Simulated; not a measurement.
Reactions of `[PH2][SnH2][SH]`.

Isolated molecules relaxed with PBE0-D4/def2-TZVP; ΔE leaves out vibrations. CCSD(T)/CBS adds triple-zeta CCSD(T) − MP2 to the extrapolated MP2 energy (def2 sets, frozen cores). This one scheme is used for every species. DFT in def2-TZVPP. def2 core potentials past Kr. For Ge, Se, Sn outer-core shells are correlated without core-valence functions, which leaves a few kJ/mol of doubt a bond. Scalar relativity is left out up to krypton. One conformer a species, not always the lowest.

```tsv
reaction	MP2/CBS(def2) (eV)	PBE-D4 (eV)	PBE0-D4 (eV)	ωB97M-V (eV)	CCSD(T)/CBS(def2) (eV)
`[PH2][SnH2][SH]` + `C1N[SiH2]1` → `PN1C[SiH2]1` + `[SH][SnH3]`	0.51	0.54	0.51	0.42	0.51
`[PH2][SnH2][SH]` + `C[SiH2]O[SiH2]F` → `C[SiH2][SnH2][SH]` + `F[SiH2]OP`	1.47	1.29	1.35	1.38	1.42
`[PH2][SnH2][SH]` + `PBS` → `PBSP` + `[SH][SnH3]`	0.43	0.39	0.39	0.37	0.43
`[PH2][SnH2][SH]` + CH₃OH → `O[CH2][SnH2][SH]` + PH₃	0.66	0.61	0.67	0.61	0.63
`[PH2][SnH2][SH]` + `C[SiH2]O` → `C[SiH2]OP` + `[SH][SnH3]`	0.64	0.63	0.60	0.48	0.58
`[PH2][SnH2][SH]` + `[BH2][GeH2][OH]` → `[OH][SnH2][SH]` + `[BH2][GeH2][PH2]`	0.08	0.03	0.08	0.09	0.07
`[PH2][SnH2][SH]` + `O[SiH](F)[SiH3]` → `O[SiH]([SiH3])P` + `[F][SnH2][SH]`	1.13	0.92	1.01	1.07	1.08
`[PH2][SnH2][SH]` + `C[SeH]` → `C[Se]P` + `[SH][SnH3]`	0.23	0.19	0.20	0.18	0.23
`[PH2][SnH2][SH]` + `F[SiH2][SeH]` → `[SH][SnH2][SeH]` + `F[SiH2]P`	0.09	0.06	0.06	0.08	0.06
```

Largest T1 diagnostic: 0.016, for `PBSP`.

Wall-clock times of runs on species here (4 to 12 atoms): PBE-D4/def2-TZVPP single point (25 runs), 0.7 to 6 s each; B97M-V/def2-TZVPP single point (21 runs), 2.4 to 21 s each; PBE0-D4/def2-TZVP relaxation (25 runs), 2.5 s to 7.6 min each; PBE0-D4/def2-TZVP vibrational analysis (21 runs), 8.5 s to 5 min each. They ran on 2 to 4 threads of various AMD EPYC, Arm Neoverse and Intel Xeon processors (where recorded). Some hosts were shared, and the program was a development build.
